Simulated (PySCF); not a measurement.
Computed spectra and the visible range. Vertical TDDFT excitations of isolated species (PySCF; the level stands beside each; core orbitals frozen in the response), one conformer each, no solvent. Ions are computed without counter-ions or solvent.

1. `COC1=NN=NC=C1`
2. `Cn1cc(C=O)nn1`
3. `C[C@H]1[SiH2]C=C1C#CC#N`
4. `COc1nccnn1`
5. `CSCC1CC1`
6. `C(F)(=C=O)C(Cl)Cl`
7. `COc1cnncn1`
8. `CCCC(C)=S`
9. `[O+]#CCB(F)F`

**Question.** For which of them does the calculation put a singlet between 380 and 750 nm?

**Answer.** 4, 6 and 8.

1. (B3LYP/def2-SVPD on a GFN2-xTB geometry) 371 nm (f 0.003); 310 nm (f 0.001); 292 nm (f 0.000); 251 nm (f 0.003); 234 nm (f 0.029). No computed singlet lies in the visible range (380 to 750 nm); the lowest, at 371 nm, stands 0.07 eV above its violet end (3.26 eV); a Tamm–Dancoff triplet lies at 497 nm, without intensity as long as spin–orbit coupling is left out.
2. (B3LYP/def2-SVPD on a GFN2-xTB geometry) 325 nm (f 0.000); 259 nm (f 0.000); 224 nm (f 0.245); 221 nm (f 0.007); 210 nm (f 0.002).
3. (CAM-B3LYP/def2-SVPD on a GFN2-xTB geometry) 280 nm (f 0.000); 269 nm (f 0.192); 259 nm (f 0.000); 230 nm (f 0.001); 207 nm (f 0.019).
4. (CAM-B3LYP/def2-SVPD on a GFN2-xTB geometry) 386 nm (f 0.005); 273 nm (f 0.000); 243 nm (f 0.078); 218 nm (f 0.000); 195 nm (f 0.000). S1 lies in the visible range (380 to 750 nm), at 386 nm, f = 0.0045; light of that wavelength is violet, and its complementary colour is yellow-green; a Tamm–Dancoff triplet lies at 497 nm, without intensity as long as spin–orbit coupling is left out.
5. (PBE0/def2-SVPD on a GFN2-xTB geometry) 230 nm (f 0.000); 208 nm (f 0.025); 199 nm (f 0.023); 193 nm (f 0.028); 182 nm (f 0.002).
6. (PBE0/def2-SVPD on a GFN2-xTB geometry) 486 nm (f 0.000); 238 nm (f 0.002); 232 nm (f 0.000); 229 nm (f 0.004); 214 nm (f 0.000). S1 lies in the visible range (380 to 750 nm), at 486 nm, dark in the vertical dipole picture (f under 0.0005); light of that wavelength is green-blue, and its complementary colour is orange; a Tamm–Dancoff triplet lies at 597 nm, without intensity as long as spin–orbit coupling is left out.
7. (wB97X-D/def2-SVPD on a GFN2-xTB geometry) 348 nm (f 0.003); 284 nm (f 0.001); 226 nm (f 0.100); 208 nm (f 0.002); 201 nm (f 0.000). No computed singlet lies in the visible range (380 to 750 nm); the lowest, at 348 nm, stands 0.30 eV above its violet end (3.26 eV); a Tamm–Dancoff triplet lies at 427 nm, without intensity as long as spin–orbit coupling is left out.
8. (CAM-B3LYP/def2-SVPD on a PBE0-D3(BJ)/def2-SVP geometry) 487 nm (f 0.000); 217 nm (f 0.287); 203 nm (f 0.082); 196 nm (f 0.004); 188 nm (f 0.006). S1 lies in the visible range (380 to 750 nm), at 487 nm, dark in the vertical dipole picture (f under 0.0005); light of that wavelength is green-blue, and its complementary colour is orange.
9. (PBE0/def2-SVPD on a PBE0-D3(BJ)/def2-SVP geometry) 174 nm (f 0.000); 159 nm (f 0.086); 145 nm (f 0.000); 144 nm (f 0.013); 141 nm (f 0.002).

Wall time of the runs: TDDFT B3LYP/def2-SVPD (2 runs, 13 atoms), 19 to 30 s each; TDDFT CAM-B3LYP/def2-SVPD (3 runs, 13 to 16 atoms), 35 s to 2.1 min each; TDDFT PBE0/def2-SVPD (3 runs, 8 to 16 atoms), 20 to 52 s each; TDDFT wB97X-D/def2-SVPD (13 atoms), 96 s. They ran on one thread of various Arm Neoverse and Intel Xeon processors (where recorded). The times give a sense of scale, and aren't a controlled comparison. Some hosts were shared, so the times are rough.
